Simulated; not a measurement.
**Nudged elastic band run: C4H7InO**

The input (input.yaml):

```yaml
crystal:
  periodic: [false, false, false]
  atoms:
    - { symbol: C, position_ang: [-0.889923, -2.665992, 1.768601] }
    - { symbol: C, position_ang: [-0.273715, -1.286735, 1.748206] }
    - { symbol: C, position_ang: [-0.282903, -0.491527, 0.712297] }
    - { symbol: O, position_ang: [-0.288755, 0.209458, -0.193533] }
    - { symbol: In, position_ang: [0.446228, 1.046551, -3.28922] }
    - { symbol: C, position_ang: [0.986194, 3.017529, -2.298433] }
    - { symbol: H, position_ang: [-1.339542, -2.915997, 0.807413] }
    - { symbol: H, position_ang: [-1.669638, -2.731875, 2.529465] }
    - { symbol: H, position_ang: [-0.136924, -3.423222, 1.991511] }
    - { symbol: H, position_ang: [0.220053, -0.886448, 2.6259] }
    - { symbol: H, position_ang: [0.534026, 3.862495, -2.831606] }
    - { symbol: H, position_ang: [2.072142, 3.174972, -2.297187] }
    - { symbol: H, position_ang: [0.643157, 3.055891, -1.258611] }
basis:
  gaussian: { orbitals: def2-SVP }
hamiltonian:
  xc: hf
neb:
  order_check: false
  images: 5
  f_tol: 0.05
  max_iterations: 27
  final_atoms:
    - { symbol: C, position_ang: [-0.86982071, -2.65894072, 1.76808338] }
    - { symbol: C, position_ang: [-0.29791566, -1.26021496, 1.7549771] }
    - { symbol: C, position_ang: [-0.09990357, -0.55997408, 0.6702226] }
    - { symbol: O, position_ang: [0.07492154, 0.05743782, -0.27887637] }
    - { symbol: In, position_ang: [0.09453038, 1.18245221, -3.32107838] }
    - { symbol: C, position_ang: [0.93500132, 3.01743241, -2.28080117] }
    - { symbol: H, position_ang: [-1.10311404, -3.00255298, 0.76012463] }
    - { symbol: H, position_ang: [-0.16177993, -3.3642549, 2.20568117] }
    - { symbol: H, position_ang: [-1.78913915, -2.69705614, 2.35452558] }
    - { symbol: H, position_ang: [-0.01812753, -0.76393388, 2.6766857] }
    - { symbol: H, position_ang: [0.83112274, 3.91391732, -2.90566016] }
    - { symbol: H, position_ang: [2.00316672, 2.89310314, -2.05812772] }
    - { symbol: H, position_ang: [0.42145787, 3.20768475, -1.33095335] }
  initial_path:
    images:
      - { positions_ang: [[-0.889923, -2.665992, 1.768601], [-0.273715, -1.286735, 1.748206], [-0.282903, -0.491527, 0.712297], [-0.288755, 0.209458, -0.193533], [0.446228, 1.046551, -3.28922], [0.986194, 3.017529, -2.298433], [-1.339542, -2.915997, 0.807413], [-1.669638, -2.731875, 2.529465], [-0.136924, -3.423222, 1.991511], [0.220053, -0.886448, 2.6259], [0.534026, 3.862495, -2.831606], [2.072142, 3.174972, -2.297187], [0.643157, 3.055891, -1.258611]] }
      - { positions_ang: [[-0.71504278, -2.38286263, 1.28962891], [-0.27529824, -1.12381249, 1.64403592], [-0.18260424, -0.17229702, 0.86748119], [-0.06049107, 0.72613098, 0.41641382], [0.43298387, 1.15708904, -2.30870927], [0.81464301, 2.42807046, -2.04372124], [-1.28710583, -2.42260101, 0.41167417], [-1.3305267, -2.73867434, 1.92431934], [-0.02352023, -2.47563431, 1.3849321], [0.00128668, -0.9607121, 2.57739741], [0.18264745, 2.87463461, -2.52043081], [1.80259602, 2.27730676, -2.11584107], [0.66083207, 2.77846205, -1.51237749]] }
      - { positions_ang: [[-0.54016256, -2.09973326, 0.81065683], [-0.27688148, -0.96088998, 1.53986583], [-0.08230548, 0.14693296, 1.02266537], [0.16777286, 1.24280397, 1.02636065], [0.41973974, 1.26762707, -1.32819853], [0.64309201, 1.83861191, -1.78900947], [-1.23466966, -1.92920501, 0.01593534], [-0.99141541, -2.74547368, 1.31917368], [0.08988353, -1.52804662, 0.7783532], [-0.21747964, -1.0349762, 2.52889483], [-0.1687311, 1.88677421, -2.20925562], [1.53305004, 1.37964153, -1.93449513], [0.67850713, 2.50103311, -1.76614397]] }
      - { positions_ang: [[-0.36528234, -1.8166039, 0.33168474], [-0.27846473, -0.79796747, 1.43569575], [0.01799328, 0.46616293, 1.17784956], [0.39603679, 1.75947695, 1.63630747], [0.40649562, 1.37816511, -0.3476878], [0.47154102, 1.24915337, -1.53429771], [-1.18223348, -1.43580902, -0.37980349], [-0.65230411, -2.75227301, 0.71402802], [0.2032873, -0.58045894, 0.17177431], [-0.43624595, -1.1092403, 2.48039224], [-0.52010965, 0.89891382, -1.89808043], [1.26350405, 0.48197629, -1.7531492], [0.6961822, 2.22360416, -2.01991046]] }
      - { positions_ang: [[-0.53346179, -2.09738284, 0.81048429], [-0.28494837, -0.95204996, 1.54212287], [-0.02130567, 0.12411726, 1.00864057], [0.28899837, 1.19213057, 0.99791286], [0.30250721, 1.31292748, -1.33881799], [0.62602778, 1.83857972, -1.7831322], [-1.15586034, -1.95805701, 0.00017255], [-0.48879605, -2.95626698, 1.21124574], [-0.46085485, -1.28599134, 0.89935806], [-0.29687315, -0.99413816, 2.54582339], [-0.06969885, 1.90391499, -2.23394034], [1.51005828, 1.28568524, -1.85480871], [0.60460742, 2.55163102, -1.79025809]] }
      - { positions_ang: [[-0.70164125, -2.37816178, 1.28928383], [-0.29143201, -1.10613246, 1.64854998], [-0.06060462, -0.21792841, 0.83943159], [0.18195996, 0.6247842, 0.35951825], [0.19851879, 1.24768984, -2.32994819], [0.78051455, 2.42800606, -2.03196668], [-1.12948719, -2.48030499, 0.38014859], [-0.32528799, -3.16026094, 1.70846345], [-1.124997, -1.99152374, 1.62694182], [-0.15750034, -0.87903602, 2.61125455], [0.38071194, 2.90891615, -2.56980025], [1.7566125, 2.08939419, -1.95646822], [0.51303265, 2.87965789, -1.56060572]] }
      - { positions_ang: [[-0.86982071, -2.65894072, 1.76808338], [-0.29791566, -1.26021496, 1.7549771], [-0.09990357, -0.55997408, 0.6702226], [0.07492154, 0.05743782, -0.27887637], [0.09453038, 1.18245221, -3.32107838], [0.93500132, 3.01743241, -2.28080117], [-1.10311404, -3.00255298, 0.76012463], [-0.16177993, -3.3642549, 2.20568117], [-1.78913915, -2.69705614, 2.35452558], [-0.01812753, -0.76393388, 2.6766857], [0.83112274, 3.91391732, -2.90566016], [2.00316672, 2.89310314, -2.05812772], [0.42145787, 3.20768475, -1.33095335]] }
```

Run as:

```bash
$ dft run input.yaml --threads 2 --pin off --max-ram 3072MiB --backend cpu --events-out ev --progress --plain --runs-dir out
```

Output, in part (warnings, iteration lines):

```
NEB end point (image 0): max|allowed force component| = 2.999e-2 eV/Å (the criterion of neb.relax_end_points is 1.000e-2)
WARN: NEB end point (image 6): max|allowed force component| = 6.566e-2 eV/Å (the criterion of neb.relax_end_points is 1.000e-2). That is over neb.f_tol: it is no minimum, so the barrier can be far off. Relax it first
NEB iter   1: max|band force component| = 6.619e2 eV/Å  barrier→ = 232.2885 eV  barrier← = 232.2904 eV  Δτ_max = 0.2000 Å  (499 SCF iters)
NEB iter   2: max|band force component| = 2.090e2 eV/Å  barrier→ = 94.7565 eV  barrier← = 94.7583 eV  Δτ_max = 0.2000 Å  (233 SCF iters)
NEB iter   3: max|band force component| = 1.440e2 eV/Å  barrier→ = 61.8021 eV  barrier← = 61.8040 eV  Δτ_max = 0.2000 Å  (222 SCF iters)
NEB iter   4: max|band force component| = 7.697e1 eV/Å  barrier→ = 32.5714 eV  barrier← = 32.5733 eV  Δτ_max = 0.2000 Å  (213 SCF iters)
NEB iter   5: max|band force component| = 4.221e1 eV/Å  barrier→ = 19.2602 eV  barrier← = 19.2621 eV  Δτ_max = 0.2000 Å  (208 SCF iters)
NEB iter   6: max|band force component| = 2.118e1 eV/Å  barrier→ = 11.2764 eV  barrier← = 11.2782 eV  Δτ_max = 0.1996 Å  (209 SCF iters)
NEB iter   7: max|band force component| = 1.092e1 eV/Å  barrier→ = 7.3942 eV  barrier← = 7.3961 eV  Δτ_max = 0.2000 Å  (209 SCF iters)
NEB iter   8: max|band force component| = 8.612e0 eV/Å  barrier→ = 5.5337 eV  barrier← = 5.5356 eV  Δτ_max = 0.1003 Å  (208 SCF iters)
NEB iter   9: max|band force component| = 3.879e0 eV/Å  barrier→ = 3.4656 eV  barrier← = 3.4674 eV  Δτ_max = 0.2000 Å  (200 SCF iters)
NEB iter  10: max|band force component| = 3.502e0 eV/Å  barrier→ = 2.0683 eV  barrier← = 2.0701 eV  Δτ_max = 0.1992 Å  (206 SCF iters)
NEB iter  11: max|band force component| = 1.572e0 eV/Å  barrier→ = 1.9360 eV  barrier← = 1.9379 eV  Δτ_max = 0.2000 Å  (199 SCF iters)
NEB iter  12: max|band force component| = 1.388e0 eV/Å  barrier→ = 1.8468 eV  barrier← = 1.8486 eV  Δτ_max = 0.2000 Å  (202 SCF iters)
NEB iter  13: max|band force component| = 1.208e0 eV/Å  barrier→ = 1.8489 eV  barrier← = 1.8508 eV  Δτ_max = 0.2000 Å  (200 SCF iters)
NEB iter  14: max|band force component| = 1.968e0 eV/Å  barrier→ = 1.9340 eV  barrier← = 1.9359 eV  Δτ_max = 0.1996 Å  (201 SCF iters)
NEB iter  15: max|band force component| = 3.061e0 eV/Å  barrier→ = 2.1884 eV  barrier← = 2.1903 eV  Δτ_max = 0.1850 Å  (200 SCF iters)
NEB iter  16: max|band force component| = 3.297e0 eV/Å  barrier→ = 2.2176 eV  barrier← = 2.2194 eV  Δτ_max = 0.1872 Å  (204 SCF iters)
NEB iter  17: max|band force component| = 3.501e0 eV/Å  barrier→ = 1.9796 eV  barrier← = 1.9815 eV  Δτ_max = 0.2000 Å  (214 SCF iters)
NEB iter  18: max|band force component| = 3.861e0 eV/Å  barrier→ = 1.3828 eV  barrier← = 1.3846 eV  Δτ_max = 0.1841 Å  (204 SCF iters)
NEB iter  19: max|band force component| = 3.123e0 eV/Å  barrier→ = 1.1192 eV  barrier← = 1.1211 eV  Δτ_max = 0.2000 Å  (199 SCF iters)
NEB iter  20: max|band force component| = 2.956e0 eV/Å  barrier→ = 1.0200 eV  barrier← = 1.0219 eV  Δτ_max = 0.2000 Å  (199 SCF iters)
NEB iter  21: max|band force component| = 3.162e0 eV/Å  barrier→ = 1.2556 eV  barrier← = 1.2575 eV  Δτ_max = 0.2000 Å  (202 SCF iters)
NEB iter  22: max|band force component| = 3.633e0 eV/Å  barrier→ = 1.3566 eV  barrier← = 1.3585 eV  Δτ_max = 0.1997 Å  (197 SCF iters)
NEB iter  23: max|band force component| = 3.968e0 eV/Å  barrier→ = 1.4224 eV  barrier← = 1.4243 eV  Δτ_max = 0.1995 Å  (202 SCF iters)
NEB iter  24: max|band force component| = 4.340e0 eV/Å  barrier→ = 1.4993 eV  barrier← = 1.5012 eV  Δτ_max = 0.1989 Å  (200 SCF iters)
NEB iter  25: max|band force component| = 4.482e0 eV/Å  barrier→ = 1.5137 eV  barrier← = 1.5155 eV  Δτ_max = 0.1989 Å  (197 SCF iters)
NEB iter  26: max|band force component| = 4.487e0 eV/Å  barrier→ = 1.4659 eV  barrier← = 1.4678 eV  Δτ_max = 0.2000 Å  (199 SCF iters)
NEB iter  27: max|band force component| = 4.494e0 eV/Å  barrier→ = 1.4319 eV  barrier← = 1.4338 eV  Δτ_max = 0.1997 Å  (202 SCF iters)
Error: NEB band did not converge after 27 iterations: max|band force component| = 4.49e0 eV/Å (threshold 5.0e-2); raise `neb.max_iterations` in a new run, which can start from the last band evaluated (`neb.initial_path`, with `crystal.atoms` and `neb.final_atoms` set to its first and last images), …
```

The run ended unconverged. The band didn't meet its force threshold, so its energies are provisional: the largest band force was still 4.49 eV/Å, and over the last iterations the top moved between 1.43 and 1.51 eV. Neighbouring images lie up to 2.7 Å apart, so the band is torn or far too coarse. The end points aren't both relaxed to the band's threshold either.

Final band:

```tsv
image	path coordinate (Å)	energy (eV)
0	0.00	0.00
1	1.28	0.01
2	2.56	0.03
3	3.85	1.43
4	6.37	0.16
5	9.06	0.05
6	11.76	0.00
```

The run took 9.6 min on 2 threads of AMD EPYC 7R43 64-Core Processor (Zen 3), on a shared host, peak memory 0.41 GiB.
